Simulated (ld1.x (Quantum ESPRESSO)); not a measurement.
# LDA (PZ) TM semilocal dataset for Am, scalar-relativistic all-electron reference.

```
Element                 : americium
Generator               : ld1.x (Quantum ESPRESSO) 7.5
Type                    : norm-conserving Troullier–Martins (semilocal form)
Functional              : LDA (PZ)
Relativity              : scalar-relativistic
Frozen core             : [Xe] 4f14 5d10 5f6
Valence charge          : 11
Reference configuration : 6s2 6p6 6d1 7s1 7p0 (charge +1)
Partial waves           : 6p (bound): rc 2.85 bohr; 6d (bound): rc 3.65 bohr; 6s (bound): rc 2.15 bohr
Local potential         : the s channel
Core correction         : none
```

Occupied shells without a wave of their own: 7s. They enter only through the test configuration that unscreens the potential.

* Cutoffs needed: 30 Ry and 45 Ry (the cutoffs (Ry, on a coarse ladder) from which the occupation-weighted sum of valence levels, in a spherical-Bessel basis at the reference potential, stays within 10 and 1 mRy of its value at 400 Ry)
* Ghost test: ghost state, extra bound levels that the all-electron valence spectrum of the same l lacks: p at -5.9 eV; the semilocal form is local in each channel, so this says nothing of the separable form that plane-wave codes build from it; a true bound ghost makes a file unfit for plane-wave use (spherical-Bessel basis up to 400 Ry, 20 bohr box)
* Configuration tests: 3 of 9 tests not solved or not reliable; not counted: 6s2 6p6 6d1.5 7s1.5 7p0 (solver errors, printed error -865 eV); 6s2 6p6 6d1 7s1 7p1 (solver errors, printed error -1.8 eV); 6s2 6p6 6d1 7s0 7p2 (solver errors, printed error -10.3 eV)

Run time: the run behind this needed 5.8 s (wall time) on one thread (processor not recorded).
